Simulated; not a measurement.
`[CH3][AlH][NH][SiH2]C` and `BN[SiH2]C` differ in one atom or group.

PBE0-D4/def2-TZVP geometries, multiplicity 1. Each molecule was computed in one conformer, which needn't be the lowest.

```
                                        property  `[CH3][AlH][NH][SiH2]C`
              HOMO energy (PBE0/def2-TZVPP) / eV                    -7.44
             LUMO energy (B3LYP/def2-TZVPP) / eV                    -0.61
           HOMO–LUMO gap (B3LYP/def2-TZVPP) / eV                     6.61
           LUMO energy (ωB97M-V/def2-TZVPP) / eV                     1.14
  zero-point energy (PBE0-D4/def2-TZVP) / kJ/mol                    295.3
size of the dipole moment (B3LYP/def2-TZVPP) / D                     1.53
```

Q: What does the change do to each property? (Estimate.)

A: Computed: 
```
                                        property  `BN[SiH2]C`  shift
              HOMO energy (PBE0/def2-TZVPP) / eV        -8.29  -0.85
             LUMO energy (B3LYP/def2-TZVPP) / eV        -0.31   0.30
           HOMO–LUMO gap (B3LYP/def2-TZVPP) / eV         7.76   1.15
           LUMO energy (ωB97M-V/def2-TZVPP) / eV         1.74   0.60
  zero-point energy (PBE0-D4/def2-TZVP) / kJ/mol        242.6  -52.7
size of the dipole moment (B3LYP/def2-TZVPP) / D         1.87   0.34
```

With PBE0 the HOMO falls by 0.85 eV and the LUMO rises by 0.32 eV, so the gap widens by about 1.17 eV. PBE moves the HOMO by -0.87 eV and ωB97M-V by -0.84 eV. The zero-point energy changes by -52.7 kJ/mol with -9 modes. Dipoles are sizes alone; their direction can turn.

B3LYP here is the variant with VWN-RPA as its local correlation; programs differ in this.

Positive LUMOs are unbound, so they and the gaps depend on the basis.

Wall-clock times of runs on species here (12 to 15 atoms): PBE0-D4/def2-TZVPP single point (2 runs), 2.5 to 5 s each; B97M-V/def2-TZVPP single point (2 runs), 5.5 to 14 s each; wB97M-V/def2-TZVPP single point (2 runs), 8 to 15 s each; PBE0-D4/def2-TZVP relaxation (2 runs), 18 to 37 s each; PBE0-D4/def2-TZVP vibrational analysis (2 runs), 2.4 to 3.8 min each. They ran on 2 to 4 threads of Intel Xeon 6975P-C (where recorded). Some hosts were shared, and the program was a development build.
